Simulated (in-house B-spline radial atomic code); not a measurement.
Configurations of Md⁷⁺, with energies counted from [Rn] (5f5/2)6 (5f7/2)2. Method: Dirac-Hartree-Fock, average of each configuration as written, Fermi nucleus of rms radius 5.89206 fm. Calculated with an all-electron radial atomic-structure program (B-spline basis). Energies include first-order Breit, QED and recoil terms.

Occupations are held fixed; configurations that lie above the ionisation limit could autoionise.

```tsv
configuration	E - E(ref) (eV)	highest orbital	its <r> (bohr)
[Rn] (5f5/2)5 (5f7/2)3	4.0915	5f7/2	0.9269
[Rn] (5f5/2)3 (5f7/2)5	10.007	5f7/2	0.9246
[Rn] (5f5/2)1 (5f7/2)6 (7p3/2)1	72.185	7p3/2	2.762
[Rn] (5f5/2)3 (5f7/2)4 (7d3/2)1	81.171	7d3/2	3.279
[Xe] 4f14 (5d3/2)4 (5d5/2)5 (5f5/2)2 (5f7/2)6 6s2 6p6 (8p3/2)1	240.78	8p3/2	4.433
[Xe] 4f14 (5d3/2)4 (5d5/2)5 (5f5/2)3 (5f7/2)5 6s2 6p6 (10g9/2)1	264.95	10g9/2	16.24
```

(1) Order these further configurations by energy, lowest first.
A. [Rn] (5f5/2)1 (5f7/2)6 (8d5/2)1
B. [Rn] (5f5/2)5 (5f7/2)2 (9g9/2)1
C. [Rn] (5f5/2)5 (5f7/2)2 (5g9/2)1
D. [Rn] (5f7/2)8
E. [Rn] (5f7/2)7 (10d3/2)1

(2) How far above the reference does [Rn] (5f5/2)4 (5f7/2)3 (8g9/2)1 lie?

Results:

(1) D (13.197 eV), C (84.432 eV), A (101.49 eV), B (109.31 eV), E (116.04 eV).

(2) 110.01 eV; its least bound orbital is 8g9/2 with <r> = 9.839 bohr.

Run times: 13 timed runs behind this needed 1.5 to 2.1 s of wall time each (median 1.7 s), on one thread (processor not recorded).
